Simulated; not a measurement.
The numbers below are computed, except where a source is named.
The praseodymium ion Pr17+, 42 electrons, occupied as [Kr] 4d6.

Level of theory: scalar-relativistic Kohn-Sham, exchange-only r2SCAN, spin-polarised, spherical densities, finite nucleus; open shells are filled with parallel spins first (spin-orbit coupling, left out, can overturn this in heavy ions); meta-GGA in the generalised Kohn-Sham scheme; Fermi nuclear charge, rms radius 4.8919 fm (a radial shooting solver on a logarithmic mesh with Libxc functionals).

Energy parts (hartree):
total: -9129.9911
kinetic: 9705.7235
electron-nucleus: -21532.0434
Hartree: 2896.0846
exchange: -199.7558

Orbitals (lengths in bohr, moments of r in powers of bohr; r(90%) holds 90 % of the orbital's charge):
| orbital | occ. | eigenvalue (hartree) | <r^4> | r(90%) | <1/r> |
|---|---|---|---|---|---|
| 1s up | 1 | -1553.962 | 1.648e-06 | 0.0435 | 64.68 |
| 1s down | 1 | -1553.962 | 1.648e-06 | 0.0435 | 64.68 |
| 2s up | 1 | -263.2101 | 0.0002697 | 0.159 | 14.95 |
| 2s down | 1 | -263.0764 | 0.0002696 | 0.159 | 14.95 |
| 2p up | 3 | -236.9502 | 0.0001983 | 0.147 | 14.11 |
| 2p down | 3 | -236.8485 | 0.0001981 | 0.147 | 14.11 |
| 3s up | 1 | -68.34357 | 0.01066 | 0.397 | 5.467 |
| 3s down | 1 | -68.31226 | 0.01061 | 0.397 | 5.466 |
| 3p up | 3 | -59.98020 | 0.01112 | 0.403 | 5.166 |
| 3p down | 3 | -59.93449 | 0.01106 | 0.402 | 5.165 |
| 3d up | 5 | -48.31121 | 0.009087 | 0.384 | 4.896 |
| 3d down | 5 | -48.21339 | 0.009046 | 0.384 | 4.894 |
| 4s up | 1 | -24.32584 | 0.2267 | 0.850 | 2.370 |
| 4s down | 1 | -23.96842 | 0.2284 | 0.852 | 2.368 |
| 4p up | 3 | -21.42815 | 0.2736 | 0.893 | 2.221 |
| 4p down | 3 | -21.07303 | 0.2767 | 0.895 | 2.217 |
| 4d up | 5 | -17.24791 | 0.3514 | 0.955 | 2.022 |
| 4d down | 1 | -16.89633 | 0.3580 | 0.959 | 2.019 |

The highest occupied level is 4d down at -459.77 eV. The electron density at the nucleus is 4.333e+05 e/bohr^3 (large components only). Spin moment in Bohr magnetons: 4.

Timing: the calculation behind this took 0.15 s of wall time on one thread of AMD EPYC 7R43. The host was shared with other jobs, which can slow a run.
